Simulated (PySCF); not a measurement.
B3LYP has the VWN-RPA correlation part, as in Gaussian. 

Calculation: PySCF with B3LYP-D3(BJ)/def2-TZVP.

```python
import json, numpy as np
from pyscf import gto, dft
from fastk import lowrank_exchange
atoms = """
C     -0.932464    -0.028397     0.153159
O     -0.259200    -0.422773    -1.119903
Si     0.867311     0.076655    -0.001679
H     -1.420809    -0.866623     0.641806
H     -1.572879     0.840620     0.032503
H      1.556342     1.352994    -0.264345
H      1.761698    -0.952477     0.558460
"""
def scf(charge, spin, dm0=None):
    mol = gto.M(atom=atoms, basis='def2-tzvp', ecp={}, charge=charge, spin=spin, verbose=4, max_memory=5040)
    mf = dft.KS(mol, xc='b3lyp').density_fit(auxbasis="def2-universal-jkfit")
    mf.disp = 'd3bj'
    mf.grids.level = 3
    mf.conv_tol = 1e-8
    mf.max_cycle = 60
    mf.kernel(dm0)
    if not mf.converged:
        mf = mf.newton().run(mf.mo_coeff, mf.mo_occ).undo_soscf()
    return mf
mf = scf(0, 0)
lowrank_exchange(mf)  # same exchange matrices as the stock routine, built faster for response steps
e, occ = np.ravel(mf.mo_energy), np.ravel(mf.mo_occ)
ev = 27.211386245988
occupied, empty = np.sort(e[occ > 0]) * ev, np.sort(e[occ == 0]) * ev
print("highest occupied levels (eV):", np.round(occupied[-6:], 3))
print("lowest empty levels (eV):", np.round(empty[:6], 3))
res = dict(converged=bool(mf.converged), energy=mf.e_tot, dispersion=float(mf.get_dispersion()) if mf.do_disp() else 0.0, nlc=bool(mf.do_nlc()), nao=mf.mol.nao, cycles=mf.cycles,
           occupied=occupied[-8:].tolist(), empty=empty[:8].tolist(), dipole=mf.dip_moment().tolist(), s2=float(mf.spin_square()[0]),
           mulliken=mf.mulliken_pop(verbose=3)[1].tolist(), meta_lowdin=mf.mulliken_meta(verbose=3)[1].tolist())
mf.grids = dft.gen_grid.Grids(mf.mol).set(level=1).build()  # coarser grid for the response steps
for singlet, n in ((True, 6), (False, 3)):
    td = mf.TDA(); td.singlet = singlet; td.nstates = n; td.conv_tol = 1e-4; td.kernel(); td.analyze(verbose=3)
    res["singlets" if singlet else "triplets"] = dict(e=(td.e * ev).tolist(), converged=np.ravel(td.converged).tolist(), f=td.oscillator_strength().tolist() if singlet else None)
dm = mf.make_rdm1()
res["vertical"] = []
for charge, spin in [(1, 1)]:
    ion = scf(charge, spin, np.array([dm / 2, dm / 2]) if dm.ndim == 2 else dm.sum(0))
    res["vertical"].append(dict(charge=charge, spin=spin, energy=ion.e_tot, converged=bool(ion.converged), s2=float(ion.spin_square()[0]), homo=float(np.ravel(ion.mo_energy)[np.ravel(ion.mo_occ) > 0].max() * ev)))
json.dump(res, open("result.json", "w"))
```

Output (fastk is a local helper that only speeds up exchange builds; the second block of atomic charges is the meta-Löwdin one):

```
nuclear repulsion = 109.295589898988
number of shells = 51
number of NR pGTOs = 187
number of NR cGTOs = 123
basis = def2-tzvp
ecp = {}

******** <class 'pyscf.df.df_jk.DFRKS'> ********
method = DFRKS
initial guess = minao
damping factor = 0
level_shift factor = 0
DIIS = <class 'pyscf.scf.diis.CDIIS'>
diis_start_cycle = 1
diis_space = 8
diis_damp = 0
SCF conv_tol = 1e-08
SCF conv_tol_grad = None
SCF max_cycles = 60
direct_scf = False
XC library pyscf.dft.libxc version 7.1.2
    S. Lehtola, C. Steigemann, M. J. T. Oliveira, and M. A. L. Marques,  SoftwareX 7, 1–5 (2018)
XC functionals = b3lyp
    P. J. Stephens, F. J. Devlin, C. F. Chabalowski, and M. J. Frisch,  J. Phys. Chem. 98, 11623 (1994)
radial grids:
    Treutler-Ahlrichs [JCP 102, 346 (1995); DOI:10.1063/1.469408] (M4) radial grids

becke partition: Becke, JCP 88, 2547 (1988); DOI:10.1063/1.454033
grids dens level: 3
symmetrized grids: False
small_rho_cutoff = 0
Initial guess from minao.
tot grids = 86616
******** <class 'pyscf.df.df.DF'> ********
auxbasis = def2-universal-jkfit
Calc dispersion correction with DFTD3.
Parameters: xc=b3lyp, version=d3bj, atm=False
init E= -405.468800281313
  HOMO = -0.322710342296463  LUMO = -0.0667271357025143  gap/eV = 6.96566
cycle= 1 E= -405.170114802351  delta_E= 0.299  |g|= 0.774  |ddm|= 1.97
  HOMO = -0.107168513926176  LUMO = -0.0116656565019137  gap/eV = 2.59877
cycle= 2 E= -404.591467525145  delta_E= 0.579  |g|= 1.82  |ddm|=  1.8
  HOMO = -0.270909259456873  LUMO = -0.0255080780636661  gap/eV = 6.67771
cycle= 3 E= -405.286054929587  delta_E= -0.695  |g|= 0.0785  |ddm|= 1.44
  HOMO = -0.27948819822262  LUMO = -0.0306270334302496  gap/eV = 6.77186
cycle= 4 E= -405.286838645278  delta_E= -0.000784  |g|= 0.055  |ddm|= 0.0776
  HOMO = -0.273747664840953  LUMO = -0.0285926013842257  gap/eV = 6.67101
cycle= 5 E= -405.287443833625  delta_E= -0.000605  |g|= 0.0176  |ddm|= 0.0414
  HOMO = -0.275091766185238  LUMO = -0.0279203426236094  gap/eV = 6.72588
cycle= 6 E= -405.287528920571  delta_E= -8.51e-05  |g|= 0.0016  |ddm|= 0.0138
  HOMO = -0.275371636093917  LUMO = -0.0280497153209893  gap/eV = 6.72997
cycle= 7 E= -405.28752947622  delta_E= -5.56e-07  |g|= 0.00047  |ddm|= 0.00185
  HOMO = -0.275304397838116  LUMO = -0.0279999933462278  gap/eV = 6.72950
cycle= 8 E= -405.287529526303  delta_E= -5.01e-08  |g|= 8.77e-05  |ddm|= 0.000492
  HOMO = -0.275309552641341  LUMO = -0.0280122614257863  gap/eV = 6.72930
cycle= 9 E= -405.287529528124  delta_E= -1.82e-09  |g|= 1.23e-05  |ddm|= 9.76e-05
  HOMO = -0.275307756492285  LUMO = -0.0280095597757679  gap/eV = 6.72933
Extra cycle  E= -405.287529528115  delta_E= 8.75e-12  |g|= 1.72e-05  |ddm|= 2.05e-05
converged SCF energy = -405.287529528115
highest occupied levels (eV): [-12.661 -11.974 -10.53  -10.019  -7.954  -7.492]
lowest empty levels (eV): [-0.762  0.679  0.981  2.206  2.467  2.754]
Calc dispersion correction with DFTD3.
Parameters: xc=b3lyp, version=d3bj, atm=False
Dipole moment(X, Y, Z, Debye):  0.71783,  0.64491,  1.62792
 ** Mulliken atomic charges  **
charge of    0C =     -0.15624
charge of    1O =     -0.40588
charge of    2Si =      0.41079
charge of    3H =      0.11618
charge of    4H =      0.11618
charge of    5H =     -0.04052
charge of    6H =     -0.04052
 ** Mulliken atomic charges  **
charge of    0C =     -0.25146
charge of    1O =     -0.62336
charge of    2Si =      0.83055
charge of    3H =      0.12394
charge of    4H =      0.12394
charge of    5H =     -0.10181
charge of    6H =     -0.10181
tot grids = 26664

******** <class 'pyscf.tdscf.rks.TDA'> for <class 'pyscf.df.df_jk.DFRKS'> ********
nstates = 6 singlet
deg_eia_thresh = 1.000e-03
wfnsym = None
conv_tol = 0.0001
eigh lindep = 1e-12
eigh level_shift = 0
eigh max_cycle = 100

Excitation energies (eV)
[5.92927797 6.08822789 7.12195868 7.42305099 7.56221623 7.89839309]

** Singlet excitation energies and oscillator strengths **
Excited State   1:      5.92928 eV    209.11 nm  f=0.0058
Excited State   2:      6.08823 eV    203.65 nm  f=0.1076
Excited State   3:      7.12196 eV    174.09 nm  f=0.0691
Excited State   4:      7.42305 eV    167.03 nm  f=0.0000
Excited State   5:      7.56222 eV    163.95 nm  f=0.0695
Excited State   6:      7.89839 eV    156.97 nm  f=0.0344

******** <class 'pyscf.tdscf.rks.TDA'> for <class 'pyscf.df.df_jk.DFRKS'> ********
nstates = 3 triplet
deg_eia_thresh = 1.000e-03
wfnsym = None
conv_tol = 0.0001
eigh lindep = 1e-12
eigh level_shift = 0
eigh max_cycle = 100

Excitation energies (eV)
[4.87509676 5.65122542 6.47844297]

** Triplet excitation energies and oscillator strengths **
Excited State   1:      4.87510 eV    254.32 nm  f=0.0000
Excited State   2:      5.65123 eV    219.39 nm  f=0.0000
Excited State   3:      6.47844 eV    191.38 nm  f=0.0000

nuclear repulsion = 109.295589898988
number of shells = 51
number of NR pGTOs = 187
number of NR cGTOs = 123
basis = def2-tzvp
ecp = {}

******** <class 'pyscf.df.df_jk.DFUKS'> ********
method = DFUKS
initial guess = minao
damping factor = 0
level_shift factor = 0
DIIS = <class 'pyscf.scf.diis.CDIIS'>
diis_start_cycle = 1
diis_space = 8
diis_damp = 0
SCF conv_tol = 1e-08
SCF conv_tol_grad = None
SCF max_cycles = 60
direct_scf = False
number electrons alpha = 16  beta = 15
XC library pyscf.dft.libxc version 7.1.2
    S. Lehtola, C. Steigemann, M. J. T. Oliveira, and M. A. L. Marques,  SoftwareX 7, 1–5 (2018)
XC functionals = b3lyp
    P. J. Stephens, F. J. Devlin, C. F. Chabalowski, and M. J. Frisch,  J. Phys. Chem. 98, 11623 (1994)
radial grids:
    Treutler-Ahlrichs [JCP 102, 346 (1995); DOI:10.1063/1.469408] (M4) radial grids

becke partition: Becke, JCP 88, 2547 (1988); DOI:10.1063/1.454033
grids dens level: 3
symmetrized grids: False
small_rho_cutoff = 0
tot grids = 86616
******** <class 'pyscf.df.df.DF'> ********
auxbasis = def2-universal-jkfit
Calc dispersion correction with DFTD3.
Parameters: xc=b3lyp, version=d3bj, atm=False
init E= -405.287529528116
  alpha nocc = 16  HOMO = -0.275309602128369  LUMO = -0.0280112572823796
  beta  nocc = 15  HOMO = -0.292295150679176  LUMO = -0.275309602128369

WARN: HOMO -0.275309602128369 >= LUMO -0.275309602128369

cycle= 1 E= -404.864706029506  delta_E= 0.423  |g|= 0.281  |ddm|= 0.503
  alpha nocc = 16  HOMO = -0.605854368138921  LUMO = -0.291728504058747
  beta  nocc = 15  HOMO = -0.602569876116095  LUMO = -0.574431387320738
  HOMO = -0.602569876116  LUMO = -0.574431387321  gap/eV = 0.76569
cycle= 2 E= -404.857809061401  delta_E= 0.0069  |g|= 0.365  |ddm|= 0.548
  alpha nocc = 16  HOMO = -0.572610481651629  LUMO = -0.260847557459421
  beta  nocc = 15  HOMO = -0.566065111597453  LUMO = -0.48777935744247
  HOMO = -0.566065111597  LUMO = -0.487779357442  gap/eV = 2.13026
cycle= 3 E= -404.912240494586  delta_E= -0.0544  |g|= 0.0921  |ddm|= 0.216
  alpha nocc = 16  HOMO = -0.574506526037752  LUMO = -0.252332219775155
  beta  nocc = 15  HOMO = -0.56810510936851  LUMO = -0.475136285440946
  HOMO = -0.568105109369  LUMO = -0.475136285441  gap/eV = 2.52981
cycle= 4 E= -404.914888301835  delta_E= -0.00265  |g|= 0.0467  |ddm|= 0.0649
  alpha nocc = 16  HOMO = -0.56766446804234  LUMO = -0.249109895425548
  beta  nocc = 15  HOMO = -0.561031453638332  LUMO = -0.469394607805079
  HOMO = -0.561031453638  LUMO = -0.469394607805  gap/eV = 2.49357
cycle= 5 E= -404.915759248651  delta_E= -0.000871  |g|= 0.00684  |ddm|= 0.0251
  alpha nocc = 16  HOMO = -0.568180988889414  LUMO = -0.25005987149023
  beta  nocc = 15  HOMO = -0.561333815304636  LUMO = -0.468903252622134
  HOMO = -0.561333815305  LUMO = -0.468903252622  gap/eV = 2.51516
cycle= 6 E= -404.915783515453  delta_E= -2.43e-05  |g|= 0.00263  |ddm|= 0.00751
  alpha nocc = 16  HOMO = -0.568403245529743  LUMO = -0.249966645190156
  beta  nocc = 15  HOMO = -0.561466060755778  LUMO = -0.468848519784196
  HOMO = -0.561466060756  LUMO = -0.468848519784  gap/eV = 2.52025
cycle= 7 E= -404.915787719535  delta_E= -4.2e-06  |g|= 0.000843  |ddm|= 0.00233
  alpha nocc = 16  HOMO = -0.568554533641258  LUMO = -0.24997427592109
  beta  nocc = 15  HOMO = -0.561556283017837  LUMO = -0.468840561002494
  HOMO = -0.561556283018  LUMO = -0.468840561002  gap/eV = 2.52292
cycle= 8 E= -404.915788322887  delta_E= -6.03e-07  |g|= 0.000232  |ddm|= 0.000963
  alpha nocc = 16  HOMO = -0.56857872676139  LUMO = -0.249966036310148
  beta  nocc = 15  HOMO = -0.561554384935988  LUMO = -0.468836867180947
  HOMO = -0.561554384936  LUMO = -0.468836867181  gap/eV = 2.52297
cycle= 9 E= -404.915788382519  delta_E= -5.96e-08  |g|= 5.62e-05  |ddm|= 0.00035
  alpha nocc = 16  HOMO = -0.568586549004125  LUMO = -0.24996696271036
  beta  nocc = 15  HOMO = -0.561556246894008  LUMO = -0.468834872871298
  HOMO = -0.561556246894  LUMO = -0.468834872871  gap/eV = 2.52308
cycle= 10 E= -404.91578838673  delta_E= -4.21e-09  |g|= 2.03e-05  |ddm|= 9.98e-05
  alpha nocc = 16  HOMO = -0.568590596847607  LUMO = -0.249964087540889
  beta  nocc = 15  HOMO = -0.561560781673895  LUMO = -0.468837035263697
  HOMO = -0.561560781674  LUMO = -0.468837035264  gap/eV = 2.52314
Extra cycle  E= -404.915788386688  delta_E= 4.12e-11  |g|= 3.04e-05  |ddm|= 3.02e-05
converged SCF energy = -404.915788386688  <S^2> = 0.75417812  2S+1 = 2.0041738
```

Cost: roughly 50 core-seconds.
